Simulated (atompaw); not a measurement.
# How hard is this zirconium PAW (atompaw) potential?

zirconium (Zr), PAW, made with atompaw 4.2.0.5 (PBE, non-relativistic). Core [Kr], reference 4d2 5s2 5p0. Waves: 5s (bound): rc 3.00 bohr; 5s channel at 2.15 Ry: rc 3.00 bohr; 5p (bound, empty): rc 3.00 bohr; 5p channel at 4.9 Ry: rc 3.00 bohr; 4d (bound): rc 3.00 bohr; 4d channel at 0.6 Ry: rc 3.00 bohr. Local part: bessel scheme, radius 2.05 bohr. Core correction: smooth core density matched at 1.80 bohr. Augmentation charge: besselshape compensation charge, radius 2.60 bohr; PAW radius 3.00 bohr; waves and projectors: custom rrkj gramschmidtortho.

The pseudo-atom Hamiltonian at the reference potential is diagonalised in spherical Bessel functions j_l(qr) that vanish at 20 bohr, with q² up to the cutoff. All-electron valence levels (Ry): 5s -0.3142, 5p -0.1104, 4d -0.2912.

Q: How do the lowest levels (Ry) of each channel move with the cutoff, and are there ghosts?

A:

```csv
cutoff (Ry),s #1,s #2,p #1,d #1,f #1,Σ f·Δε (mRy)
8,-0.3141,0.0013,-0.1104,-0.2869,0.0998,8.8
10,-0.3142,0.0013,-0.1104,-0.2904,0.0998,1.8
12,-0.3142,0.0013,-0.1104,-0.2911,0.0998,0.4
15,-0.3142,0.0013,-0.1104,-0.2911,0.0998,0.4
18,-0.3142,0.0013,-0.1104,-0.2912,0.0998,0.1
400,-0.3142,0.0013,-0.1104,-0.2913,0.0998,0.0
```

Result: no extra level below or beside the all-electron valence levels (s, p, d, f tested); 10 mRy is reached at 8 Ry and 1 mRy at 12 Ry.

Run time: the atompaw run behind this needed 0.69 s of wall time on one thread (processor not recorded).
